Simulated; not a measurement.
The numbers below are computed, except where a source is named.
Og, 118 electrons, occupied as [Rn] 5f14 6d10 7s2 7p6 (a chosen configuration; the ground configuration is not known). Code: a radial shooting solver on a logarithmic mesh with Libxc functionals. Model: scalar-relativistic Kohn-Sham, LDA (Slater exchange, Perdew-Wang correlation), spin-polarised, spherical densities, point nucleus; hard spherical wall at 5 bohr.

Unscreened Slater integrals over Kohn-Sham orbitals (cm^-1). They are taken over the spin-up orbitals. Empty in this configuration: 7d.

integral    value
F0(7p,7p)   79375
F2(7p,7p)   44749
F0(7p,7s)   89721
G1(7p,7s)   43116
F0(7p,6d)   94939
F2(7p,6d)   33731
G1(7p,6d)   13185
G3(7p,6d)   11126
F0(7p,6p)   97892
F2(7p,6p)   25581
G0(7p,6p)  3817.6
G2(7p,6p)  5390.1
F0(7p,7d)   69928
F2(7p,7d)   37205
G1(7p,7d)   38040
G3(7p,7d)   25632
F0(7s,7s)  110970
F0(7s,6d)  124710
G2(7s,6d)   41992
F0(7s,6p)  132270
G1(7s,6p)   18530
F0(7s,7d)   74985
G2(7s,7d)   10058
F0(6d,6d)  151490
F2(6d,6d)   81745
F4(6d,6d)   55665
F0(6d,6p)  168910
F2(6d,6p)   86214
G1(6d,6p)   99055
G3(6d,6p)   63070
F0(6d,7d)   78075
F2(6d,7d)   20921
F4(6d,7d)  9551.5
G0(6d,7d)  4133.3
G2(6d,7d)  5600.9
G4(6d,7d)  4789.2
F0(6p,6p)  196960
F2(6p,6p)  108120
F0(6p,7d)   80128
F2(6p,7d)   16387
G1(6p,7d)  7838.3
G3(6p,7d)  5643.7
F0(7d,7d)   64815
F2(7d,7d)   38862
F4(7d,7d)   27951

Time and hardware: the run behind this took 0.5 s (wall time) on one thread (processor not recorded).
